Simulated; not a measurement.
A nudged elastic band was laid between two geometries of CH5AlF2S (10 atoms, charge 0, multiplicity 1).

These are results of an electronic-structure code, UKS PBE-D4/6-31G*, not measurements.

```json
{
 "movable images": "7",
 "climbing image": "yes",
 "spring": "5.0 eV/Å²",
 "optimiser": "quadratic models (default)",
 "start path": "through a guess of the saddle point",
 "force threshold": "0.03 eV/Å",
 "iteration limit": "60",
 "end points": "relaxed"
}
```

First end point:

```xyz
10
Properties=species:S:1:pos:R:3
Al -1.047 -0.010 -0.165
C 0.380 -1.327 -0.426
F -1.679 0.803 -1.494
F -2.076 -0.154 1.157
H 1.248 2.070 -0.113
S 0.214 2.031 0.768
H 0.900 -1.566 0.519
H -0.032 -2.275 -0.814
H 1.135 -0.982 -1.154
H 0.956 1.410 1.723
```

Last end point:

```xyz
10
Properties=species:S:1:pos:R:3
Al -1.070 0.770 0.067
C 0.864 -1.118 -0.551
F -1.461 0.799 -1.548
F -1.838 -0.319 1.073
H 1.263 -0.113 -0.313
S 0.061 2.435 0.931
H 1.673 -1.837 -0.353
H 0.018 -1.400 0.103
H 0.562 -1.165 -1.606
H -0.071 1.948 2.196
```

**Question.** What changes between the two ends?

**Answer.** Bonds broken: Al1–C2, H5–S6. Bonds formed: C2–H5. CH5AlF2S becomes AlF2HS + CH4.

**Question.** Give the energies along the band, and the barrier.

**Answer.** It converged. The highest image is number 4 of 0 to 8, 14.9 kcal/mol above the first end and 32.7 kcal/mol above the last; the last end lies 17.8 kcal/mol below the first. A vibrational analysis at the climbing image gives one clearly imaginary mode, 897i cm⁻¹: a first-order saddle point. The orbitals stay closed-shell, which can raise the energy where a bond breaks towards radicals; this wasn't checked here.

```csv
image,path coordinate (Å),energy (kcal/mol),Al1–C2 (Å),H5–S6 (Å),C2–H5 (Å)
0,0.00,0.0,1.96,1.36,3.52
1,0.64,0.2,1.96,1.36,3.30
2,1.29,0.8,1.96,1.36,2.87
3,1.93,5.9,1.97,1.37,2.20
4,2.58,14.9,2.07,1.61,1.60
5,3.26,-8.9,2.41,2.24,1.15
6,3.95,-16.5,2.71,2.75,1.11
7,4.64,-17.5,2.76,2.94,1.11
8,5.33,-17.8,2.77,3.08,1.11
```

**Question.** What is the geometry of the highest image?

**Answer.** 
```xyz
10
Properties=species:S:1:pos:R:3
Al -1.007 0.308 -0.092
C 0.569 -0.987 -0.430
F -1.785 0.705 -1.513
F -1.899 -0.129 1.251
H 0.841 0.509 0.059
S 0.549 2.019 0.519
H 1.197 -1.394 0.379
H -0.165 -1.796 -0.653
H 1.171 -0.873 -1.346
H 0.528 1.636 1.826
```

**Question.** What are the harmonic wavenumbers there?

**Answer.** 897i, 77, 115, 172, 187, 235, 301, 309, 425, 531, 550, 691, 725, 820, 921, 1142, 1234, 1437, 1460, 1499, 2618, 2921, 3042, 3098 cm⁻¹.

The run took 7.3 min on 2 threads of Arm Neoverse V1, on a shared host, peak memory 0.17 GiB.
